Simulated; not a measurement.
Two isomers of C2H7ClOSi: A = `C[Si](C)(O)Cl`, B = `OCC[SiH2]Cl`.

Calculated with an electronic-structure code (gas phase, PBE0-D4/def2-TZVP geometries, no zero-point term in ΔE). CCSD(T)/CBS is the MP2 limit (def2-TZVPP, def2-QZVPP) plus CCSD(T) − MP2 in def2-TZVPP, frozen cores. Functionals use def2-TZVPP. One conformer a species, not always the lowest.

Q: Which isomer does CCSD(T)/CBS put lower? Give the gap. (Estimate.)

A: The calculation gave: A, by 61.2 kcal/mol.

Q: Give E(B) − E(A) in kcal/mol with CCSD/def2-TZVPP, r2SCAN-D4, LDA (SPW92), B2PLYP, CCSD(T)/def2-SVP, PBE0-D4, HF/def2-TZVPP. (An estimate is asked.)

A: The calculation gave: CCSD/def2-TZVPP 60.3, r2SCAN-D4 62.3, LDA (SPW92) 58.5, B2PLYP 61.0, CCSD(T)/def2-SVP 52.1, PBE0-D4 59.6, HF/def2-TZVPP 59.7. None reverses the order clearly.

Q: Does the order hold for the free energy at 298.15 K (harmonic terms from PBE0-D4)? (Best estimate.)

A: the program gave: Yes: G(B) − G(A) = +60.8 kcal/mol, for one conformer each.

Largest T1 diagnostic: 0.010.

The D4 term adds +0.9 kcal/mol with B3LYP and +0.4 kcal/mol with PBE0; it sums over pairs of atoms, weighted by their polarisabilities, and B3LYP, whose exchange is more repulsive, gets the larger term. Leaving LDA and LC-ωPBE aside and taking each functional with its dispersion term where it has one, the values, not all of them listed here, spread over 5.0 kcal/mol, from revPBE-D4 to B97M-V.

B3LYP here is the variant with VWN-RPA as its local correlation; programs differ in this.

Wall-clock times of runs on species here (12 atoms): revPBE-D4/def2-TZVPP single point (2 runs), 2.2 to 2.9 s each; LC-wPBE/def2-TZVPP single point (2 runs), 2.8 to 4.3 s each; MP2/def2-QZVPP single point (2 runs), 20 to 29 s each; CCSD(T)/def2-TZVPP single point (2 runs), 3 to 3.7 min each. They ran on 4 threads of Arm Neoverse V1 or Arm Neoverse V2 (where recorded). Some hosts were shared, and the program was a development build.
